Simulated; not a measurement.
Consider the ligand exchange at the Al–Br bond: `C[O][Al]([SH])[Br]` + H₂S → `C[O][Al]([SH])[SH]` + HBr.

Program: an electronic-structure code. Geometries: PBE0-D4/def2-TZVP. ΔE: electronic, gas phase. CCSD(T)/CBS adds triple-zeta CCSD(T) − MP2 to the extrapolated MP2 energy (def2 sets, frozen cores). This one scheme is used for every species. Functionals use def2-TZVPP. B3LYP here is the variant with VWN-RPA as its local correlation; programs differ in this. For Br outer-core shells are correlated without core-valence functions, which leaves a few kJ/mol of doubt a bond. Scalar relativity is left out up to krypton. Each species was taken in one conformer, which may not be the lowest.

Problem. Is it downhill or uphill in electronic energy at CCSD(T)/CBS, and by how much? (Best estimate.)

Solution. Computed: Uphill: ΔE = +53.2 kJ/mol.

Problem. What do these levels give: PBE0-D4, B3LYP-D4, B2PLYP, PBE, PBE0, B3LYP, HF/def2-TZVPP, SCS-MP2/def2-TZVPP, CCSD(T)/def2-TZVPP, SCS-MP2/def2-QZVPP, HF/CBS(def2), MP2/CBS(def2)? (Estimate.)

Solution. The calculation gave: PBE0-D4 49.4, B3LYP-D4 51.0, B2PLYP 52.8, PBE 47.0, PBE0 50.1, B3LYP 52.1, HF/def2-TZVPP 62.1, SCS-MP2/def2-TZVPP 53.8, CCSD(T)/def2-TZVPP 51.5, SCS-MP2/def2-QZVPP 54.5, HF/CBS(def2) 62.1, MP2/CBS(def2) 54.8 kJ/mol.

Largest T1 diagnostic among the species: 0.012.

In def2-TZVPP, CCSD(T) changes the Hartree–Fock value by −10.6 kJ/mol (the triples alone add −1.7 kJ/mol) and MP2 changes it by −9.0 kJ/mol. From PBE to PBE0 (25 % exact exchange), in def2-TZVPP and without D4, ΔE moves by +3.1 kJ/mol.

Wall times of runs on species here (2 to 10 atoms): PBE0-D4/def2-TZVPP single point (4 runs), 0.25 to 4.9 s each on 2 to 4 threads; PBE0-D4/def2-TZVP relaxation (4 runs), 0.6 to 45 s each on 2 to 4 threads, plus one NVIDIA H100 GPU for one of the runs. The processor was AMD EPYC 7R13 (where recorded). Some hosts and some GPUs were shared with other jobs. The program was a development build.
